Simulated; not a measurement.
The numbers below are computed, except where a source is named.
Species: Mt. Configuration: [Rn] 5f14 6d7 7s2 (a chosen configuration; the ground configuration is not known). Level of theory: Dirac Kohn-Sham, PBEsol, spin-unpolarised, spherical densities, finite nucleus; open shells fill j = l - 1/2 first; Fermi nuclear charge, rms radius 6.02 fm (estimated from 0.836 A^(1/3) + 0.57 fm) (a radial shooting solver on a logarithmic mesh with Libxc functionals).

Unscreened Slater integrals over Kohn-Sham orbitals (eV). Large and small components are both included. Empty in this configuration: 7p1/2.

integral           value
F0(6d5/2,6d5/2)   11.890
F2(6d5/2,6d5/2)   6.1131
F4(6d5/2,6d5/2)   4.0149
F0(6d5/2,6d3/2)   12.422
F2(6d5/2,6d3/2)   6.3904
G2(6d5/2,6d3/2)   6.3542
G4(6d5/2,6d3/2)   4.1888
F0(6d5/2,7s1/2)   10.076
G2(6d5/2,7s1/2)   3.9231
F0(6d5/2,6p3/2)   14.101
F2(6d5/2,6p3/2)   6.6453
G1(6d5/2,6p3/2)   7.4371
G3(6d5/2,6p3/2)   4.6329
F0(6d5/2,7p1/2)   8.1916
G3(6d5/2,7p1/2)   1.9117
F0(6d3/2,6d3/2)   13.033
F2(6d3/2,6d3/2)   6.7728
F0(6d3/2,7s1/2)   10.361
G2(6d3/2,7s1/2)   3.5335
F0(6d3/2,6p3/2)   15.024
F2(6d3/2,6p3/2)   7.4333
G1(6d3/2,6p3/2)   8.8007
G3(6d3/2,6p3/2)   5.4775
F0(6d3/2,7p1/2)   8.3398
G1(6d3/2,7p1/2)   2.3857
F0(7s1/2,7s1/2)   9.0981
F0(7s1/2,6p3/2)   11.128
G1(7s1/2,6p3/2)   1.5173
F0(7s1/2,7p1/2)   7.6933
G1(7s1/2,7p1/2)   4.7960
F0(6p3/2,6p3/2)   18.408
F2(6p3/2,6p3/2)   10.063
F0(6p3/2,7p1/2)   8.7108
G2(6p3/2,7p1/2)  0.54595
F0(7p1/2,7p1/2)   6.8010

The calculation behind this took 0.25 s (wall time) on one thread (processor not recorded).
